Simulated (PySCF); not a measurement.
# What settings do to a single point of OsO2F2

The sound run of OsO2F2 (triplet) uses PySCF 2.14.0, UKS PBE, Os def2-SVP with ECP60, O def2-SVP, F def2-SVP; non-relativistic Hamiltonian with scalar-relativistic core potentials where named; density fitting; no spin-orbit coupling, grid (50, 194), threshold 1e-8 Eh and 55 cycles, at the relaxed geometry:

```xyz
5

Os    0.0000    0.0000    0.1247
O     0.9703    0.9703    1.1681
O    -0.9703   -0.9703    1.1681
F     0.9053   -0.9053   -1.2631
F    -0.9053    0.9053   -1.2631
```

There Os1 has a Mulliken charge of 1.10 e and the dipole about the centre of mass is 0.08 D. Each run below changes one thing and starts from free metal ions and neutral atoms unless it says otherwise; with 55 cycles, smearing, a level shift and second-order steps follow where DIIS fails, and their cycles count. Energy shifts count from the sound run.

```tsv
change	outcome	cycles	energy shift (eV)	largest force component (eV/Å)	charge on Os1 (e)	dipole about the centre of mass (D)
spin (2S) set to 10, limit 85 cycles	converged	18	23.73	13.23	-0.15	1.31
threshold 1e-05	converged	9	0.0000	0.00	1.10	0.09
```

Problem. One further run converged with energy shift (eV) 0.57, largest force component (eV/Å) 2.23, charge on Os1 (e) 1.08, dipole about the centre of mass (D) 0.19. Which change was it?
A. grid (99, 590)
B. all coordinates × 1.05
C. charge changed by +4, spin kept, limit 74 cycles

Solution. B.

Problem. And the other changes listed?

Solution. 
```tsv
change	outcome	cycles	energy shift (eV)	largest force component (eV/Å)	charge on Os1 (e)	dipole about the centre of mass (D)
grid (99, 590)	converged	11	0.0012	0.02	1.10	0.08
charge changed by +4, spin kept, limit 74 cycles	not converged	33	–	–	–	–
```

Unsound on purpose, so not properties of the compound: spin (2S) set to 10, limit 85 cycles.

Started from ions, an open shell can land on another state than the sound run's, and that then enters the shifts.

Forces carry noise of the integration grid, about 0.01 to 0.03 eV/Å.

Open shells may have lower solutions than the one found.

Run times: 7 timed runs behind this (inputs of 5 atoms; 1 unconverged or failed) lasted 3.3 to 44 s of wall time each (median 6 s), on 2 threads of Arm Neoverse V1. The hosts were shared with other jobs.
